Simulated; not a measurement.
The numbers below are computed, except where a source is named.
Hg III, 78 electrons, occupied as [Kr] 4d10 4f14 5s1 5p6 5d10 6p1 (not the ground configuration).

Code: a radial shooting solver on a logarithmic mesh with Libxc functionals. Model: scalar-relativistic Kohn-Sham, r2SCAN, spin-polarised, spherical densities, finite nucleus; open shells are filled with parallel spins first (spin-orbit coupling, left out, can overturn this in heavy ions); meta-GGA in the generalised Kohn-Sham scheme; Fermi nuclear charge, rms radius 5.4648 fm.

Energy parts (Ry):
part                       energy
total                 -39228.9461
kinetic                44011.6555
electron-nucleus      -97548.5867
Hartree                15047.5354
exchange-correlation    -739.5504

Orbitals (lengths in bohr, moments of r in powers of bohr; r(90%) holds 90 % of the orbital's charge):
orbital,occ.,eigenvalue (Ry),r(90%)
1s up,1,-6120.277,0.0304
1s down,1,-6120.260,0.0304
2s up,1,-1088.660,0.109
2s down,1,-1088.651,0.109
2p up,3,-939.0772,0.103
2p down,3,-939.0661,0.103
3s up,1,-260.8319,0.265
3s down,1,-260.8222,0.265
3p up,3,-217.4227,0.272
3p down,3,-217.4119,0.272
3d up,5,-171.6087,0.256
3d down,5,-171.5963,0.256
4s up,1,-59.54138,0.572
4s down,1,-59.51333,0.571
4p up,3,-45.24638,0.616
4p down,3,-45.21767,0.615
4d up,5,-28.18304,0.668
4d down,5,-28.14804,0.667
5s up,1,-10.94702,1.28
5s down,0,-10.79338,1.29
4f up,7,-9.29775,0.769
4f down,7,-9.25452,0.766
5p up,3,-7.04917,1.48
5p down,3,-6.93051,1.49
5d up,5,-2.59843,2.08
5d down,5,-2.53027,2.07
6p up,1,-1.25000,4.22
6p down,0,-1.12942,4.25

The highest occupied level is 6p up at -17.007 eV. The configuration is held as typed, so some empty levels lie below it. The electron density at the nucleus is 2.498e+06 e/bohr^3 (large components only). Summed over all electrons, <r^2> = 47.85 bohr^2, which gives a Langevin (diamagnetic) susceptibility term of -37.9 x 10^-6 cm^3/mol. Spin moment in Bohr magnetons: 2. The density falls to 0.001 e/bohr^3 at r = 3.98 bohr. The spin density at the nucleus is 1765 e/bohr^3 (1s 7, 2s 3, 3s 3, 4s 4, 5s 1748).

Timing: the run behind this needed 0.28 s on one thread (processor not recorded).
